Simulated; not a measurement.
Charge is removed step by step from the 3s down level of Pa3+, starting from [Ne] 3s(up 1, down 1) 3p6 3d10 4s2 4p6 4d10 4f14 5s2 5p6 5d10 5f2 6s2 6p6. Calculated with a radial shooting solver on a logarithmic mesh with Libxc functionals: scalar-relativistic Kohn-Sham, BLYP, spin-polarised, spherical densities, finite nucleus; open shells are filled with parallel spins first (spin-orbit coupling, left out, can overturn this in heavy ions); Fermi nuclear charge, rms radius 5.6995 fm.

removed (e) = 0: E - E(0) (eV) 0.000; eigenvalue (eV) -5309.6; E minus straight line (eV) 0.000
removed (e) = 0.125: E - E(0) (eV) 663.18; eigenvalue (eV) -5320.3; E minus straight line (eV) -4.736
removed (e) = 0.25: E - E(0) (eV) 1327.7; eigenvalue (eV) -5331.1; E minus straight line (eV) -8.128
removed (e) = 0.375: E - E(0) (eV) 1993.6; eigenvalue (eV) -5341.9; E minus straight line (eV) -10.170
removed (e) = 0.5: E - E(0) (eV) 2660.8; eigenvalue (eV) -5352.7; E minus straight line (eV) -10.859
removed (e) = 0.625: E - E(0) (eV) 3329.4; eigenvalue (eV) -5363.5; E minus straight line (eV) -10.190
removed (e) = 0.75: E - E(0) (eV) 3999.3; eigenvalue (eV) -5374.4; E minus straight line (eV) -8.160
removed (e) = 0.875: E - E(0) (eV) 4670.6; eigenvalue (eV) -5385.3; E minus straight line (eV) -4.764
removed (e) = 1: E - E(0) (eV) 5343.3; eigenvalue (eV) -5396.3; E minus straight line (eV) 0.000

Removing the whole electron costs 5343.3 eV by Delta-SCF, against 5309.6 eV from minus the eigenvalue at the starting occupation. Slater's transition state (half an electron removed) gives 5352.7 eV. Integrating minus the eigenvalue over the occupation (Janak's theorem) gives 5352.8 eV. In this scalar-relativistic scheme the density is built from large components alone, so the theorem holds only approximately. The mean slope of the eigenvalue, de/dn, is 86.7 eV per electron.

Cost: 9 timed runs behind this needed 0.33 to 0.35 s of wall time each (median 0.34 s), on one thread (processor not recorded).
